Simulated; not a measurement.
Relaxation path of [H6NSi2]− (intended: bonds 6 H–Si, 2 N–Si) (torsions set: Si1-N2-Si3-H7 = 90 deg, H4-Si1-N2-Si3 = 180 deg). Calculation: PBE/def2-TZVPD, restricted.

```xyz
9

Si     1.5056    -0.3327     0.0486
N     -0.0361    -0.3526    -0.5843
Si    -1.5394     0.2528    -0.1957
H      2.4011    -1.1124    -0.8574
H      2.1827     1.0042     0.1787
H      1.7570    -0.9266     1.4046
H     -1.8926     1.6152    -0.7255
H     -1.6184     0.3976     1.2873
H     -2.7599    -0.5454    -0.5562
```
Charge -1, spin multiplicity 1.

Energy above the end point at the optimiser's evaluations (trial steps that it rejected included):

(evaluation, kcal/mol): (1, 3.41); (2, 0.50); (3, 0.27); (4, 0.21); (5, 0.11); (6, 0.25); (7, 0.07); (8, 0.03); (9, 0.03); (10, 0.01); (11, 0.00); (12, 0.00); (13, 0.00)

Distances along the way (Å):

| evaluation | Si3–H8 | Si1–H6 | Si1–H4 |
|---|---|---|---|
| 1 | 1.49 | 1.50 | 1.49 |
| 3 | 1.54 | 1.53 | 1.52 |
| 5 | 1.53 | 1.53 | 1.52 |
| 8 | 1.54 | 1.53 | 1.52 |
| 10 | 1.53 | 1.53 | 1.52 |
| 13 | 1.53 | 1.53 | 1.52 |

Outcome: the intended bonds are there; minimum (Cs).
